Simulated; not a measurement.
CH7SSbSi can be A, `C[SiH2][SbH][SH]`, or B, `SC[SiH2][SbH2]`.

Computed with an electronic-structure code on PBE0-D4/def2-TZVP structures; ΔE is electronic, products minus reactants. CCSD(T)/CBS adds triple-zeta CCSD(T) − MP2 to the extrapolated MP2 energy (def2 sets, frozen cores). Functionals use def2-TZVPP. B3LYP here is the variant with VWN-RPA as its local correlation; programs differ in this. def2 core potentials past Kr. For Sb outer-core shells are correlated without core-valence functions, which leaves a few kJ/mol of doubt a bond. Each species was taken in one conformer, which may not be the lowest.

Problem. Which is lower in electronic energy at CCSD(T)/CBS, and by how much? (Best estimate.)

Solution. The calculation gave: A, by 24.4 kcal/mol.

Problem. Give E(B) − E(A) in kcal/mol with B2PLYP, CCSD(T)/def2-TZVPP, B3LYP, HF/def2-TZVPP, B3LYP-D4, r2SCAN-D4, PBE0-D4. (Estimate.)

Solution. The calculation gave: B2PLYP 24.1, CCSD(T)/def2-TZVPP 22.6, B3LYP 24.3, HF/def2-TZVPP 24.3, B3LYP-D4 24.8, r2SCAN-D4 24.4, PBE0-D4 24.1. None reverses the order clearly.

Largest T1 diagnostic: 0.013.

Wall times of runs on species here (11 atoms): PBE0-D4/def2-TZVPP single point (2 runs), 2.3 to 4.1 s each; CCSD(T)/def2-TZVPP single point (2 runs), 57 s to 4.2 min each. They ran on 4 threads of Arm Neoverse V1 or Intel Xeon 6975P-C. The hosts were shared, so the times are rough. The program was a development build.
